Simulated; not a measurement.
The tellurium ion Te12+, 40 electrons, occupied as [Ar] 3d10 4s2 4p5 4d5 (not the ground configuration). All-electron calculation, scalar-relativistic Kohn-Sham, LDA (Slater exchange, Perdew-Wang correlation), spin-polarised, spherical densities, finite nucleus; open shells are filled with parallel spins first (spin-orbit coupling, left out, can overturn this in heavy ions); Fermi nuclear charge, rms radius 4.7423 fm. Program: a radial shooting solver on a logarithmic mesh with Libxc functionals.

Radial electron density D(r) = 4 pi r^2 rho(r):

```
   r/bohr * D(r) (the largest magnitude, 86, reaches the edge; | marks zero)
 0.001816 |  *
 0.002327 |    *
 0.003006 |      *
 0.003852 |         *
 0.004976 |              *
 0.006377 |                   *
 0.008237 |                          *
  0.01056 |                                 *
  0.01363 |                                       *
  0.01761 |                                          *
  0.02257 |                                          *
  0.02916 |                                       *
  0.03736 |                                    *
  0.04826 |                                       *
  0.06185 |                                               *
  0.07989 |                                                      *
   0.1024 |                                                    *
   0.1322 |                                          *
   0.1695 |                                      *
   0.2189 |                                           *
   0.2805 |                                           *
   0.3624 |                             *
   0.4643 |               *
   0.5998 |             *
   0.7686 |            *
   0.9929 |      *
    1.272 | *
    1.644 *
    2.106 *
    2.721 *
```

D(r) has 4 maxima, at r = 0.0195, 0.0859, 0.251, 0.671 bohr, and minima at 0.0380, 0.164, 0.558 bohr, inside which lie 1.98, 11.16, 29.34 electrons.

The run behind this took 0.12 s (wall time) on one thread (processor not recorded).
